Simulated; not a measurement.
Es2+, 97 electrons, occupied as [Rn] 5f10 7p1 (not the ground configuration).

Calculated with a radial shooting solver on a logarithmic mesh with Libxc functionals: scalar-relativistic Kohn-Sham, XLYP, spin-polarised, spherical densities, finite nucleus; open shells are filled with parallel spins first (spin-orbit coupling, left out, can overturn this in heavy ions); Fermi nuclear charge, rms radius 5.85 fm (estimated from 0.836 A^(1/3) + 0.57 fm).

Energy parts (hartree):
| part | energy |
|---|---|
| total | -33796.3800 |
| kinetic | 41071.2328 |
| electron-nucleus | -86694.5108 |
| Hartree | 12369.0711 |
| exchange-correlation | -542.1731 |

Orbitals (lengths in bohr, moments of r in powers of bohr):
\begin{tabular}{lrrrr}
orbital & occ. & eigenvalue (hartree) & <r^4> & <r^2> \\ \hline
1s up & 1 & -5109.200 & 1.312e-07 & 0.0002113 \\
1s down & 1 & -5109.200 & 1.312e-07 & 0.0002113 \\
2s up & 1 & -983.9518 & 0.00001728 & 0.003125 \\
2s down & 1 & -983.9510 & 0.00001728 & 0.003125 \\
2p up & 3 & -794.8517 & 0.00001706 & 0.002916 \\
2p down & 3 & -794.8508 & 0.00001706 & 0.002916 \\
3s up & 1 & -254.7651 & 0.0006076 & 0.02005 \\
3s down & 1 & -254.7442 & 0.0006075 & 0.02005 \\
3p up & 3 & -203.1441 & 0.0007701 & 0.02218 \\
3p down & 3 & -203.1219 & 0.0007700 & 0.02218 \\
3d up & 5 & -163.2607 & 0.0006014 & 0.01860 \\
3d down & 5 & -163.2431 & 0.0006013 & 0.01860 \\
4s up & 1 & -68.18491 & 0.01183 & 0.09107 \\
4s down & 1 & -68.17146 & 0.01183 & 0.09107 \\
4p up & 3 & -51.37045 & 0.01710 & 0.1086 \\
4p down & 3 & -51.35936 & 0.01709 & 0.1086 \\
4d up & 5 & -36.18312 & 0.02104 & 0.1175 \\
4d down & 5 & -36.17069 & 0.02102 & 0.1174 \\
4f up & 7 & -20.72844 & 0.02165 & 0.1117 \\
4f down & 7 & -20.70851 & 0.02160 & 0.1116 \\
5s up & 1 & -16.25560 & 0.1945 & 0.3734 \\
5s down & 1 & -16.19247 & 0.1935 & 0.3724 \\
5p up & 3 & -10.88387 & 0.3289 & 0.4812 \\
5p down & 3 & -10.80367 & 0.3272 & 0.4798 \\
5d up & 5 & -5.71269 & 0.6332 & 0.6499 \\
5d down & 5 & -5.62034 & 0.6323 & 0.6487 \\
6s up & 1 & -2.95440 & 4.503 & 1.773 \\
6s down & 1 & -2.87590 & 4.629 & 1.795 \\
6p up & 3 & -1.67475 & 11.57 & 2.786 \\
6p down & 3 & -1.61943 & 12.15 & 2.849 \\
5f up & 7 & -1.00937 & 4.217 & 1.436 \\
5f down & 3 & -0.92134 & 4.725 & 1.495 \\
7p up & 1 & -0.45999 & 451.9 & 17.84 \\
\end{tabular}

The highest occupied level is 7p up at -12.517 eV. Summed over all electrons, <r^2> = 66.93 bohr^2, which gives a Langevin (diamagnetic) susceptibility term of -53 x 10^-6 cm^3/mol. The electron density at the nucleus is 1.257e+07 e/bohr^3 (large components only). Spin moment in Bohr magnetons: 5. The spin density at the nucleus is -14.61 e/bohr^3 (1s -0.35, 2s -2.55, 3s -19.27, 4s 18.61, 5s -65.35, 6s 54.30). The density falls to 0.001 e/bohr^3 at r = 4.59 bohr.

The calculation behind this needed 0.49 s of wall time on one thread (processor not recorded).
